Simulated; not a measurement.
All-electron atom: the fermium ion Fm78+ in [Ne] 3s2 3p5 3d4 4p1 (not the ground configuration). All-electron calculation, Dirac Kohn-Sham, AM05, spin-unpolarised, spherical densities, point nucleus; open shells fill j = l - 1/2 first. Program: a radial shooting solver on a logarithmic mesh with Libxc functionals.

Normalised radial functions P(r) = r R(r) (large component), r in bohr:

| r | 3d3/2 | 4p1/2 |
|---|---|---|
| 0.0008982 | 0.0004 | 0.0994 |
| 0.001133 | 0.0007 | 0.1202 |
| 0.001429 | 0.0011 | 0.1462 |
| 0.001802 | 0.0018 | 0.1787 |
| 0.002272 | 0.0029 | 0.2197 |
| 0.002865 | 0.0049 | 0.2714 |
| 0.003613 | 0.0082 | 0.3366 |
| 0.004557 | 0.0139 | 0.4179 |
| 0.005747 | 0.0236 | 0.5180 |
| 0.007247 | 0.0403 | 0.6376 |
| 0.00914 | 0.0687 | 0.7744 |
| 0.01153 | 0.1167 | 0.9193 |
| 0.01454 | 0.1962 | 1.0522 |
| 0.01833 | 0.3246 | 1.1379 |
| 0.02312 | 0.5246 | 1.1232 |
| 0.02916 | 0.8212 | 0.9425 |
| 0.03677 | 1.2323 | 0.5392 |
| 0.04637 | 1.7507 | -0.0911 |
| 0.05848 | 2.3193 | -0.8397 |
| 0.07375 | 2.8129 | -1.4417 |
| 0.093 | 3.0528 | -1.5241 |
| 0.1173 | 2.8813 | -0.8121 |
| 0.1479 | 2.2818 | 0.5609 |
| 0.1865 | 1.4491 | 1.9228 |
| 0.2352 | 0.6968 | 2.4547 |
| 0.2967 | 0.2359 | 1.9355 |
| 0.3741 | 0.0512 | 0.9758 |
| 0.4718 | 0.0064 | 0.2990 |
| 0.595 | 0.0004 | 0.0506 |
| 0.7504 | 0.0000 | 0.0041 |

3d3/2: eigenvalue -10630.4 eV, 0 radial nodes, <r> = 0.113 bohr, 90 % of the charge inside 0.174 bohr. 4p1/2: eigenvalue -6526.3 eV, 2 radial nodes at r = 0.0450, 0.136 bohr, <r> = 0.232 bohr, 90 % of the charge inside 0.334 bohr.

Timing: the run behind this took 0.09 s of wall time on one thread (processor not recorded).
